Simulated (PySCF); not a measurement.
H$_{6}$Al$_{2}$O$_{4}$, singlet, at the geometry of the source list; PBE/STO-3G run with PySCF.

Input for PySCF:
```python
from pyscf import gto, scf, dft

mol = gto.Mole()
mol.atom = '''
    Al    1.266300   -0.061900   -0.022200
    Al   -1.271500    0.060800    0.027000
    H    -0.057300    1.227500    0.023900
    O     2.015800   -0.002900    1.430800
    H     2.377700    0.039300    2.300900
    O     1.953600    0.017400   -1.505100
    H     2.259000    0.035900   -2.398000
    H     0.053000   -1.223800   -0.006600
    O    -1.977700   -0.035400    1.499800
    H    -2.267600   -0.076500    2.397300
    O    -2.010000    0.016000   -1.432300
    H    -2.341300    0.003600   -2.315500
'''
mol.basis = 'sto-3g'
mol.charge = 0
mol.spin = 0
mol.verbose = 4
mol.build()

mf = dft.RKS(mol)
mf.xc = 'pbe'
mf.kernel()
mo_i, mo_e, stable_i, stable_e = mf.stability(internal=True, external=True, return_status=True, nroots=6, tol=1e-6)
print('internally stable:', stable_i, ' externally stable:', stable_e)
if not stable_e:
    umf = mf.to_uhf() if not hasattr(mf, 'xc') else mf.to_uks()
    umf.scf_summary = {}
    umf.kernel(umf.make_rdm1(mo_e, umf.mo_occ))
```

It wrote (shortened):

```
PySCF version 2.14.0

[INPUT] verbose = 4
[INPUT] num. atoms = 12
[INPUT] num. electrons = 64
[INPUT] charge = 0
[INPUT] spin (= nelec alpha-beta = 2S) = 0
[INPUT] symmetry False subgroup None
[INPUT] Mole.unit = angstrom
[INPUT] Symbol           X                Y                Z      unit          X                Y                Z       unit  Magmom
[INPUT]  1 Al     1.266300000000  -0.061900000000  -0.022200000000 AA    2.392960191537  -0.116974047111  -0.041951919965 Bohr   0.0
[INPUT]  2 Al    -1.271500000000   0.060800000000   0.027000000000 AA   -2.402786767384   0.114895348374   0.051022605363 Bohr   0.0
[INPUT]  3 H     -0.057300000000   1.227500000000   0.023900000000 AA   -0.108281306938   2.319638817904   0.045164454377 Bohr   0.0
[INPUT]  4 O      2.015800000000  -0.002900000000   1.430800000000 AA    3.809309921898  -0.005480205761   2.703820139028 Bohr   0.0
[INPUT]  5 H      2.377700000000   0.039300000000   2.300900000000 AA    4.493201806378   0.074266236695   4.348070840012 Bohr   0.0
[INPUT]  6 O      1.953600000000   0.017400000000  -1.505100000000 AA    3.691768956950   0.032881234567  -2.844226790083 Bohr   0.0
[INPUT]  7 H      2.259000000000   0.035900000000  -2.398000000000 AA    4.268891315392   0.067841167872  -4.531563246707 Bohr   0.0
[INPUT]  8 H      0.053000000000  -1.223800000000  -0.006600000000 AA    0.100155484602  -2.312646831243  -0.012472192422 Bohr   0.0
[INPUT]  9 O     -1.977700000000  -0.035400000000   1.499800000000 AA   -3.737311356552  -0.066896304810   2.834211241623 Bohr   0.0
[INPUT] 10 H     -2.267600000000  -0.076500000000   2.397300000000 AA   -4.285142960064  -0.144564048529   4.530240438420 Bohr   0.0
[INPUT] 11 O     -2.010000000000   0.016000000000  -1.432300000000 AA   -3.798349510376   0.030235617993  -2.706654728215 Bohr   0.0
[INPUT] 12 H     -2.341300000000   0.003600000000  -2.315500000000 AA   -4.424415775444   0.006803014048  -4.375660841430 Bohr   0.0

nuclear repulsion = 361.32857280772
number of shells = 28
number of NR pGTOs = 132
number of NR cGTOs = 44
basis = sto-3g
ecp = {}

******** <class 'pyscf.dft.rks.RKS'> ********
method = RKS
initial guess = minao
damping factor = 0
level_shift factor = 0
DIIS = <class 'pyscf.scf.diis.CDIIS'>
diis_start_cycle = 1
diis_space = 8
diis_damp = 0
SCF conv_tol = 1e-09
SCF conv_tol_grad = None
SCF max_cycles = 50
direct_scf = True
direct_scf_tol = 1e-13
XC library pyscf.dft.libxc version 7.1.2
    S. Lehtola, C. Steigemann, M. J. T. Oliveira, and M. A. L. Marques,  SoftwareX 7, 1–5 (2018)
XC functionals = pbe
    J. P. Perdew, K. Burke, and M. Ernzerhof,  Phys. Rev. Lett. 77, 3865 (1996)
    J. P. Perdew, K. Burke, and M. Ernzerhof,  Phys. Rev. Lett. 78, 1396 (1997)
    J. P. Perdew, K. Burke, and M. Ernzerhof,  Phys. Rev. Lett. 77, 3865 (1996)
    J. P. Perdew, K. Burke, and M. Ernzerhof,  Phys. Rev. Lett. 78, 1396 (1997)
radial grids:
    Treutler-Ahlrichs [JCP 102, 346 (1995); DOI:10.1063/1.469408] (M4) radial grids

becke partition: Becke, JCP 88, 2547 (1988); DOI:10.1063/1.454033
pruning grids: <function nwchem_prune>
grids dens level: 3
symmetrized grids: False
atomic radii adjust function: <function treutler_atomic_radii_adjust>
small_rho_cutoff = 0
Set gradient conv threshold to 3.16228e-05
Initial guess from minao.
tot grids = 153536
init E= -779.250396219057
cycle= 1 E= -778.093809985005  delta_E= 1.16  |g|= 1.25  |ddm|=  4.2
cycle= 2 E= -776.750543056281  delta_E= 1.34  |g|= 2.54  |ddm|= 5.11
cycle= 3 E= -778.625017905327  delta_E= -1.87  |g|= 0.165  |ddm|= 3.95
cycle= 4 E= -778.638938768045  delta_E= -0.0139  |g|= 0.0509  |ddm|= 0.493
cycle= 5 E= -778.640023470465  delta_E= -0.00108  |g|= 0.00945  |ddm|= 0.0947
cycle= 6 E= -778.640053033994  delta_E= -2.96e-05  |g|= 0.00357  |ddm|= 0.02
cycle= 7 E= -778.640057565468  delta_E= -4.53e-06  |g|= 0.000577  |ddm|= 0.00632
cycle= 8 E= -778.640057674876  delta_E= -1.09e-07  |g|= 0.000211  |ddm|= 0.00117
cycle= 9 E= -778.640057690436  delta_E= -1.56e-08  |g|= 3.33e-05  |ddm|= 0.000381
cycle= 10 E= -778.640057690855  delta_E= -4.2e-10  |g|= 1.04e-05  |ddm|= 7.1e-05
Extra cycle  E= -778.640057690808  delta_E= 4.75e-11  |g|= 1.61e-05  |ddm|= 4.35e-05
converged SCF energy = -778.640057690808
rhf_internal: lowest eigs of H = [0.76549082 0.76707969 0.77445351 0.77931806 0.78901417 0.85242357]
<class 'pyscf.dft.rks.RKS'> wavefunction is stable in the internal stability analysis

WARN: QR decomposition removed 1 vectors.

rhf_real2complex: lowest eigs of H = [0.17627678 0.17660235 0.17913636 0.18159742 0.18363079 0.18810612]
<class 'pyscf.dft.rks.RKS'> wavefunction is stable in the real -> complex stability analysis
rhf_external: lowest eigs of H = [0.1663588  0.16658378 0.1687879  0.17144778 0.17280983 0.17592017]
<class 'pyscf.dft.rks.RKS'> wavefunction is stable in the RHF/RKS -> UHF/UKS stability analysis
internally stable: True  externally stable: True
```
